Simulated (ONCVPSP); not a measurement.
# LDA (Perdew-Zunger) ONCV dataset for Co, scalar-relativistic all-electron reference.

Co (Z = 27), optimised norm-conserving Vanderbilt (ONCV), made with ONCVPSP 4.0.1 (LDA (Perdew-Zunger), scalar-relativistic). Core [Ar], reference 3d7 4s1.75 4p0.25. Waves: 4s: rc 2.05 bohr, ncon 5, nbas 8, qcut 3.7 1/bohr, 3 projectors, debl 1.4 Ha; 4p: rc 2.65 bohr, ncon 3, nbas 7, qcut 2.7 1/bohr, 1 projector; 3d: rc 0.95 bohr, ncon 4, nbas 8, qcut 17.6 1/bohr, 2 projectors, debl 2.2 Ha. Local part: polynomial inside 0.70 bohr (lpopt 5, dvloc0 0 Ha). Core correction: none.

All-electron outer shells of the reference configuration (LDA (Perdew-Zunger), scalar-relativistic, ld1.x):

| shell | level (eV) | outermost node (bohr) | outermost maximum (bohr) |
| --- | --- | --- | --- |
| 3s | -102.36 | 0.31 | 0.67 |
| 3p | -66.01 | 0.28 | 0.68 |
| 3d | -8.94 | – | 0.66 |
| 4s | -6.00 | 0.96 | 2.29 |
| 4p | -1.65 | 1.05 | 3.17 |

Q: Does the generator finish with these settings?

A: Yes, a potential is produced and its reference levels are reproduced.

Q: Estimate the cutoffs (Ha) at which the residual kinetic energy of the hardest occupied pseudo-wave falls to 1 and 0.1 mHa per electron.

A: 109 Ha and 125 Ha.

Q: Does the potential have ghost states?

A: Ghosts flagged at negative energy: s at -104.9 eV, p at -83.4 eV; GHOST(+) flagged for s at 294.1 eV. A true bound ghost makes a file unfit for plane-wave use.

Q: Which valence shell sets the plane-wave cutoff?

A: 3d: 109 Ha for 1 mHa per electron, against 5 Ha for 4s.

Its largest configuration-test error is -2.7 meV (3d7 4s1 4p0). 2 of 4 tests not solved or not reliable.

The ONCVPSP run behind this needed 3.7 s on one thread (processor not recorded).
